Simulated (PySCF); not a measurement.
Simulated characterisation data

- coordinates at the GFN2-xTB level
- σ from GIAO-PBE0/pcSseg-1
- program: PySCF 2.14.0 with density-fitted response routines
- averaged over atoms made equivalent by symmetry, fast rotation or ring inversion, non-relativistic Hamiltonian, no solvent, one conformer

Chemical shifts δ = σref − σ; ¹H (31.72 ppm), ¹³C (186.93 ppm) against TMS, all at this level. Where no couplings were computed, multiplicities follow the n + 1 count of equivalent neighbours, and m marks all less simple cases (inequivalent or close neighbours, rings, F or P nearby). Shifts are as computed. Against solution values, carbons near 30 ppm lie about +3 ppm off and those near 130 ppm about +5 ppm. Of 1309 compounds with measured shifts, 239 miss one by over three times the rms of a fit or turn the order of signals round; such compounds aren't used in these exercises.

**1.** SMILES C1C(C(=C)[SiH2]/N=C\C)C1, C7H13NSi. ¹H NMR (400 MHz, computed): δ 8.91 (q, 1H), 6.28 (br s, 1H), 5.27 (s, 2H), 5.21 (br s, 1H), 2.05 (d, 3H), 1.70 (m, 1H), 0.78 (m, 2H), 0.64 (m, 2H). ¹³C{¹H} NMR (computed): δ 180.9 (CH), 154.6 (C), 132.5 (CH2), 29.4 (CH3), 24.8 (CH), 8.3 (CH2).

**2.** `InChI=1S/C7H13NSi/c1-4-6-7(3)8(9)5-2/h5,7H,2H2,1,3,9H3/t7-/m1/s1`. ¹H NMR (400 MHz, computed): δ 6.99 (m, 1H), 4.63 (s, 3H), 4.26 (m, 1H), 4.01 (m, 1H), 3.97 (q, 1H), 2.03 (s, 3H), 1.26 (d, 3H). ¹³C{¹H} NMR (computed): δ 146.3 (CH), 89.7 (CH2), 88.5 (C), 87.0 (C), 52.1 (CH), 27.7 (CH3), 4.6 (CH3).

Of two timed runs behind this (PBE0/pcSseg-1 NMR shielding; inputs of 22 atoms), the shorter took 89 s of wall time and the longer 2.4 min, on one thread of Intel Xeon at 2.5 GHz or Intel Xeon at 2.7 GHz. The hosts were shared with other jobs, which can slow a run.
